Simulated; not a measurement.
Reactions of CH₆ClNSSi (`C[Si](N)(S)Cl`).

Calculated with an electronic-structure code (gas phase, PBE0-D4/def2-TZVP geometries, no zero-point term in ΔE). CBS: MP2 limit from def2 TZ/QZ plus the TZ coupled-cluster correction, frozen cores. This one scheme is used for every species. DFT in def2-TZVPP. For Se outer-core shells are correlated without core-valence functions, which leaves a few kJ/mol of doubt a bond. Scalar relativity is left out up to krypton. One conformer a species, not always the lowest.

```json
{"reaction": "`C[Si](N)(S)Cl` + HCl → `C[Si](N)(Cl)Cl` + H₂S", "B2PLYP (kcal/mol)": "-9.9", "CCSD/CBS(def2) (kcal/mol)": "-9.6", "HF/CBS(def2) (kcal/mol)": "-12.0", "r2SCAN-D4 (kcal/mol)": "-9.4", "CCSD(T)/CBS(def2) (kcal/mol)": "-9.1"}
{"reaction": "`C[Si](N)(S)Cl` + `C=O` → `N[Si](S)(Cl)C=O` + CH₄", "B2PLYP (kcal/mol)": "4.7", "CCSD/CBS(def2) (kcal/mol)": "5.8", "HF/CBS(def2) (kcal/mol)": "6.3", "r2SCAN-D4 (kcal/mol)": "4.2", "CCSD(T)/CBS(def2) (kcal/mol)": "5.4"}
{"reaction": "`C[Si](N)(S)Cl` + `CNCO` → `C[SiH](N)Cl` + `CNC(O)S`", "B2PLYP (kcal/mol)": "25.3", "CCSD/CBS(def2) (kcal/mol)": "26.2", "HF/CBS(def2) (kcal/mol)": "26.4", "r2SCAN-D4 (kcal/mol)": "25.7", "CCSD(T)/CBS(def2) (kcal/mol)": "25.8"}
{"reaction": "`C[Si](N)(S)Cl` + CH₃OH → `CO[Si](C)(N)Cl` + H₂S", "B2PLYP (kcal/mol)": "-12.5", "CCSD/CBS(def2) (kcal/mol)": "-12.3", "HF/CBS(def2) (kcal/mol)": "-15.5", "r2SCAN-D4 (kcal/mol)": "-11.4", "CCSD(T)/CBS(def2) (kcal/mol)": "-11.7"}
{"reaction": "`C[Si](N)(S)Cl` + `C=O` → `C[Si](S)(Cl)C=O` + NH₃", "B2PLYP (kcal/mol)": "19.2", "CCSD/CBS(def2) (kcal/mol)": "19.7", "HF/CBS(def2) (kcal/mol)": "22.4", "r2SCAN-D4 (kcal/mol)": "18.1", "CCSD(T)/CBS(def2) (kcal/mol)": "19.0"}
{"reaction": "`C[Si](N)(S)Cl` + HCl → `C[Si](S)(Cl)Cl` + NH₃", "B2PLYP (kcal/mol)": "-7.8", "CCSD/CBS(def2) (kcal/mol)": "-7.6", "HF/CBS(def2) (kcal/mol)": "-6.9", "r2SCAN-D4 (kcal/mol)": "-8.5", "CCSD(T)/CBS(def2) (kcal/mol)": "-8.0"}
{"reaction": "`C[Si](N)(S)Cl` + H₂ → `C[SiH](N)S` + HCl", "B2PLYP (kcal/mol)": "22.1", "CCSD/CBS(def2) (kcal/mol)": "22.2", "HF/CBS(def2) (kcal/mol)": "18.8", "r2SCAN-D4 (kcal/mol)": "24.6", "CCSD(T)/CBS(def2) (kcal/mol)": "23.3"}
{"reaction": "`C[Si](N)(S)Cl` + H₂ → `C[SiH](S)Cl` + NH₃", "B2PLYP (kcal/mol)": "10.4", "CCSD/CBS(def2) (kcal/mol)": "10.7", "HF/CBS(def2) (kcal/mol)": "7.7", "r2SCAN-D4 (kcal/mol)": "12.3", "CCSD(T)/CBS(def2) (kcal/mol)": "11.5"}
{"reaction": "`C[Si](N)(S)Cl` + H₂O → `C[Si](N)(O)Cl` + H₂S", "B2PLYP (kcal/mol)": "-12.5", "CCSD/CBS(def2) (kcal/mol)": "-11.2", "HF/CBS(def2) (kcal/mol)": "-16.2", "r2SCAN-D4 (kcal/mol)": "-11.3", "CCSD(T)/CBS(def2) (kcal/mol)": "-10.4"}
{"reaction": "`C[Si](N)(S)Cl` + `N=C[SeH]` → `C/N=C/[SeH]` + `N[SiH](S)Cl`", "B2PLYP (kcal/mol)": "15.4", "CCSD/CBS(def2) (kcal/mol)": "16.6", "HF/CBS(def2) (kcal/mol)": "14.3", "r2SCAN-D4 (kcal/mol)": "16.9", "CCSD(T)/CBS(def2) (kcal/mol)": "16.7"}
```

Largest T1 diagnostic: 0.015, for `C=O`.

Wall-clock times of runs on species here (2 to 14 atoms): PBE0-D4/def2-TZVPP single point (23 runs), 0.05 to 7.5 s each on 2 to 4 threads, plus one NVIDIA H100 GPU for one of the runs; r2SCAN-D4/def2-TZVPP single point (23 runs), 0.2 to 10 s each on 2 to 4 threads, plus one NVIDIA H100 GPU for one of the runs; PBE0-D4/def2-TZVP relaxation (23 runs), 0.15 s to 2.8 min each on 2 to 4 threads, plus one NVIDIA H100 GPU for 2 of the runs; PBE0-D4/def2-TZVP vibrational analysis (17 runs), 0.15 s to 2.9 min each on 2 to 4 threads, plus one NVIDIA H100 GPU for one of the runs; CCSD(T)/def2-TZVPP single point (23 runs), 0.1 s to 7.9 min each on 2 to 4 threads, plus one NVIDIA H100 GPU for 2 of the runs. They ran on various AMD EPYC, Arm Neoverse and Intel Xeon processors (where recorded). Some hosts and some GPUs were shared, so the times are rough. The program was a development build.
